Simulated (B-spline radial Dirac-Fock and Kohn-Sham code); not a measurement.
**Electron momentum distribution of Md: Compton profiles**

System: atomic mendelevium in the configuration 1s2 2s2 2p6 3s2 3p6 3d10 4s2 4p6 4d10 4f14 5s2 5p6 5d10 5f11 6s2 6p6 6d2 7s2 (an excited configuration).

The computed values come from an atomic code on a B-spline grid: the impulse approximation on configuration-average Dirac-Fock orbitals. pz is in atomic units of momentum; subshell profiles are per electron, for a selection of subshells; open shells are spread over both j values by their weights.

```
 pz   J total   J 3p1/2   J 4f5/2   J 5f7/2   J 7s1/2
  0     13.46    0.0293    0.0397     0.135      1.59
0.1     13.12    0.0293    0.0397     0.135      1.43
0.2     12.31    0.0293    0.0397     0.135      1.04
0.3     11.40    0.0293    0.0397     0.135     0.628
0.4     10.67    0.0293    0.0397     0.135     0.324
0.5     10.13    0.0293    0.0397     0.135     0.155
0.6     9.733    0.0293    0.0397     0.135    0.0826
0.8     9.045    0.0293    0.0397     0.135    0.0567
  1     8.345    0.0293    0.0397     0.135    0.0540
1.2     7.666    0.0293    0.0397     0.133    0.0418
1.4     7.072    0.0293    0.0397     0.131    0.0270
1.6     6.586    0.0293    0.0397     0.128    0.0156
1.8     6.198    0.0293    0.0397     0.123   0.00871
  2     5.880    0.0293    0.0397     0.118   0.00534
2.5     5.228    0.0293    0.0397     0.100   0.00368
  3     4.608    0.0292    0.0397    0.0803   0.00345
  4     3.438    0.0291    0.0395    0.0448   0.00150
  5     2.623    0.0288    0.0390    0.0217  0.000521
  7     1.854    0.0274    0.0357   0.00429  0.000385
 10     1.226    0.0236    0.0259   0.00184  8.94e-05
 15    0.6252    0.0142    0.0103   0.00122  4.71e-05
 20    0.3615   0.00644   0.00338  0.000451  1.36e-05
 30    0.1488   0.00129  0.000352  4.78e-05  4.99e-06
 40   0.07311   0.00103  4.49e-05  5.85e-06  2.46e-06
 60   0.02452  0.000663  1.50e-06    < 1e-6    < 1e-6
100  0.006141  0.000126    < 1e-6    < 1e-6    < 1e-6
```

J(0) = 13.46. The 7s1/2 subshell gives the largest part, 24 %.

Mean momentum ⟨p⟩ by subshell (a.u.): 1s1/2 135, 2s1/2 47.9, 2p1/2 61.5, 2p3/2 46.2, 3s1/2 23.2, 3p1/2 27.6, 3p3/2 23.0, 3d3/2 27.6, 3d5/2 26.4, 4s1/2 12.5, 4p1/2 14.1, 4p3/2 12.2, 4d3/2 13.8, 4d5/2 13.3, 4f5/2 14.8, 4f7/2 14.5, 5s1/2 6.49, 5p1/2 7.01, 5p3/2 6.11, 5d3/2 6.31, 5d5/2 6.05, 5f5/2 5.19, 5f7/2 5.04, 6s1/2 2.78, 6p1/2 2.83, 6p3/2 2.27, 6d3/2 1.53, 6d5/2 1.41, 7s1/2 0.696.
